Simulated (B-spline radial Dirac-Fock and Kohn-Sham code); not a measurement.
Np⁶⁺: scattering cross sections and density moments

System: neptunium as Np⁶⁺, configuration [Rn] 5f1.

The run's input, task.json:

```json
{"items": [{
  "Z": 93,
  "q": 6,
  "cfg": [[1, 0, 2], [2, 0, 2], [2, 1, 6], [3, 0, 2], [3, 1, 6], [3, 2, 10], [4, 0, 2], [4, 1, 6], [4, 2, 10], [4, 3, 14], [5, 0, 2], [5, 1, 6], [5, 2, 10], [5, 3, 1], [6, 0, 2], [6, 1, 6]],
  "A": 237,
  "rrms": 5.7436,
  "do": ["scatter"],
  "s": [0.0, 0.05, 0.1, 0.15, 0.2, 0.25, 0.3, 0.35, 0.4, 0.45, 0.5, 0.6, 0.7, 0.8, 0.9, 1.0, 1.1, 1.2, 1.4, 1.6, 1.8, 2.0, 2.5, 3.0, 3.5, 4.0, 5.0, 6.0],
  "pz": [0, 0.1, 0.2, 0.3, 0.4, 0.5, 0.6, 0.8, 1.0, 1.2, 1.4, 1.6, 1.8, 2.0, 2.5, 3.0, 4.0, 5.0, 7.0, 10.0, 15.0, 20.0, 30.0, 40.0, 60.0, 100.0],
  "hv_scatter": [1000, 2000, 10000, 17479.3, 20000, 30000, 50000, 1000000]
}]}
```

Command: `python xray_run.py task.json out`

Calculated with a radial B-spline solver, using Dirac-Fock orbitals of the configuration average with a finite nucleus.

```
Sum of ⟨r⟩                          : 41.72 bohr
Sum of ⟨r²⟩                         : 40.45 bohr²
Sum of ⟨1/r⟩                        : 799.28 per bohr
Langevin diamagnetic susceptibility : -32.0 × 10⁻⁶ cm³/mol
Lamb shielding (α²/3)Σ⟨1/r⟩         : 14190 ppm
```

Coherent scattering is the Thomson cross section weighted by f₀², without anomalous dispersion; incoherent scattering is Klein-Nishina weighted by S. The Lamb formula is the non-relativistic shielding expression. Electron correlation is left out.

```
hν (keV)  coherent (b)  incoherent (b)  incoherent per electron (b)
       1          4927          0.5973                      0.00687
       2          4638           2.052                       0.0236
      10          2200           14.17                        0.163
 17.4793          1270           21.18                        0.243
      20          1084           22.86                        0.263
      30         640.5           27.71                        0.319
      50         311.1           32.75                        0.376
    1000         1.512           18.14                        0.208
```

Incoherent scattering overtakes coherent scattering between 50 and 1000 keV.
